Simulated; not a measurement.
All-electron atom: the bromine ion Br4+ in [Ar] 3d10 4s2 4p1. Calculated with a radial shooting solver on a logarithmic mesh with Libxc functionals: Dirac Kohn-Sham, PBE, spin-unpolarised, spherical densities, finite nucleus; open shells are shared between the two j in proportion to 2j + 1; Fermi nuclear charge, rms radius 4.1629 fm.

X-ray form factor f0, the Fourier transform of the density (f0(0) = 31):

| sin(theta)/lambda (1/angstrom) | f0 (electrons) |
|---|---|
| 0.05 | 30.713 |
| 0.1 | 29.899 |
| 0.15 | 28.679 |
| 0.2 | 27.208 |
| 0.25 | 25.628 |
| 0.3 | 24.039 |
| 0.4 | 21.034 |
| 0.5 | 18.332 |
| 0.6 | 15.918 |
| 0.8 | 11.975 |
| 1 | 9.272 |
| 1.25 | 7.301 |
| 1.5 | 6.226 |
| 2 | 4.925 |

Run time: the calculation behind this took 0.1 s on one thread of Intel Xeon Platinum 8488C. The host was shared with other jobs.
